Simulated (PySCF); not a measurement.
Compounds:

A. SMILES CC#CCC(=O)[SiH2]CCl
B. `O=C(C)[C@H](C)C(N)=O`
C. SMILES FC(F)(F)C(F)(F)C#P

Spectrum 1. ¹³C{¹H} NMR (computed): δ 217.8 (C), 169.8 (C), 58.7 (CH), 29.1 (CH3), 13.7 (CH3).

Spectrum 2. ¹³C{¹H} NMR (computed): δ 160.8 (C), 128.7 (C), 109.8 (C).

Spectrum 3. ¹³C{¹H} NMR (computed): δ 244.2 (C), 92.2 (C), 77.7 (C), 44.0 (CH2), 29.1 (CH2), 4.7 (CH3).

- coordinates at the GFN2-xTB level
- PBE0/pcSseg-1 with gauge-including orbitals
- program: PySCF
- equivalent nuclei averaged, non-relativistic, in vacuum, a single conformation

Chemical shifts δ = σref − σ; ¹³C (σref 186.93) against TMS, all at this level. Splittings of carbon signals by F and P are missing where no couplings were computed. Acid and N–H amide carbonyl carbons lie up to 10 ppm further downfield in solution (hydrogen bonding). Shifts are as computed. Against solution values, carbons near 30 ppm lie about +3 ppm off and those near 130 ppm about +5 ppm; carbons on Cl a further +6 ppm. Of 1211 compounds with measured shifts, 218 miss one by over three times the rms of a fit or turn the order of signals round; such compounds aren't used in these exercises. Groups on amide-type nitrogens are kept apart (slow C–N rotation). Carbons bonded to Cl come out too deshielded.

Problem. Which spectrum belongs to which compound?

Solution. 1–B, 2–C, 3–A.

- Spectrum 1 (B): 5 ¹³C signals; δC 217.8 is a ketone carbonyl carbon; δC 169.8 is an amide carbonyl carbon.
- Spectrum 2 (C): 3 ¹³C signals; δC 128.7 is a CF3 carbon; δC 109.8 is a fully substituted sp3 carbon bonded to 2 F.
- Spectrum 3 (A): 6 ¹³C signals; δC 92.2 is an alkyne carbon; δC 77.7 is an alkyne carbon.

Cost: 3 timed runs behind this (PBE0/pcSseg-1 NMR shielding; inputs of 9 to 18 atoms) needed 33 to 83 s of wall time each, on one thread of Arm Neoverse N1 (where recorded). Some hosts were shared, so the times are rough.
